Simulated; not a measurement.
Species: Lr III. Configuration: [Rn] 5f14 7s0.75 6f0.25 (fractional occupations, a model configuration).

Calculated with a radial shooting solver on a logarithmic mesh with Libxc functionals: Dirac Kohn-Sham, PBE, spin-unpolarised, spherical densities, finite nucleus; open shells fill j = l - 1/2 first; Fermi nuclear charge, rms radius 5.95 fm (estimated from 0.836 A^(1/3) + 0.57 fm).

Energy parts (eV):
part                       energy
total                 -1026567.24
kinetic                1351027.48
electron-nucleus      -2736019.36
Hartree                 374586.81
exchange-correlation    -16162.17

Orbitals (lengths in bohr, moments of r in powers of bohr; r(90%) holds 90 % of the orbital's charge):
orbital	occ.	eigenvalue (eV)	<r^2>	<1/r>	<r^4>	r(90%)	small-component weight
1s1/2	2	-153268.7	0.0001871	152.6	1.047e-07	0.0215	1.67e-01
2s1/2	2	-29955.61	0.002700	39.72	0.00001331	0.0753	4.03e-02
2p1/2	2	-29058.11	0.001800	39.87	7.271e-06	0.0643	4.06e-02
2p3/2	4	-22228.03	0.002952	26.01	0.00001720	0.0801	3.25e-02
3s1/2	2	-7835.079	0.01760	14.21	0.0004737	0.183	1.40e-02
3p1/2	2	-7410.633	0.01557	14.16	0.0003909	0.175	1.41e-02
3p3/2	4	-5791.231	0.02157	10.47	0.0007287	0.204	1.16e-02
3d3/2	4	-5124.755	0.01594	10.38	0.0004474	0.181	1.15e-02
3d5/2	6	-4821.231	0.01750	9.735	0.0005293	0.189	1.10e-02
4s1/2	2	-2133.589	0.07984	6.091	0.009119	0.381	5.32e-03
4p1/2	2	-1932.910	0.07835	5.992	0.008986	0.380	5.23e-03
4p3/2	4	-1487.520	0.1035	4.732	0.01552	0.435	4.30e-03
4d3/2	4	-1171.974	0.1000	4.562	0.01527	0.435	4.08e-03
4d5/2	6	-1094.366	0.1075	4.334	0.01757	0.451	3.87e-03
4f5/2	6	-678.6024	0.09570	4.103	0.01575	0.440	3.53e-03
4f7/2	8	-656.6677	0.09912	4.018	0.01682	0.447	3.44e-03
5s1/2	2	-511.8729	0.3217	2.780	0.1443	0.756	1.89e-03
5p1/2	2	-427.1161	0.3401	2.670	0.1641	0.781	1.78e-03
5p3/2	4	-308.8689	0.4501	2.182	0.2880	0.899	1.42e-03
5d3/2	4	-185.0611	0.5360	1.964	0.4301	0.996	1.19e-03
5d5/2	6	-167.7575	0.5804	1.870	0.5061	1.04	1.11e-03
6s1/2	2	-87.6565	1.544	1.155	3.435	1.67	4.62e-04
6p1/2	2	-61.7461	1.896	1.032	5.359	1.87	3.75e-04
6p3/2	4	-43.1441	2.775	0.8215	11.63	2.27	2.53e-04
5f5/2	6	-30.4710	1.144	1.370	2.688	1.54	6.39e-04
5f7/2	8	-27.8089	1.229	1.326	3.177	1.60	6.05e-04
7s1/2	0.75	-18.8994	9.880	0.4244	141.7	4.26	7.10e-05
6d3/2	0	-17.0059	6.226	0.5465	66.02	3.53	1.08e-04
6d5/2	0	-15.9124	6.977	0.5132	82.52	3.74	9.48e-05
7p1/2	0	-13.8587	14.01	0.3543	288.0	5.10	5.02e-05
7p3/2	0	-11.6620	19.04	0.3021	523.0	5.91	3.88e-05
6f5/2	0.25	-5.1914	45.42	0.1850	3146	9.36	1.10e-05
6f7/2	0	-5.1715	45.99	0.1841	3216	9.41	1.13e-05

The highest occupied level is 6f5/2 at -5.191 eV. The configuration is held as typed, so some empty levels lie below it. Summed over all electrons, <r^2> = 65.68 bohr^2, which gives a Langevin (diamagnetic) susceptibility term of -52 x 10^-6 cm^3/mol.

Run time: the calculation behind this took 0.32 s on one thread (processor not recorded).
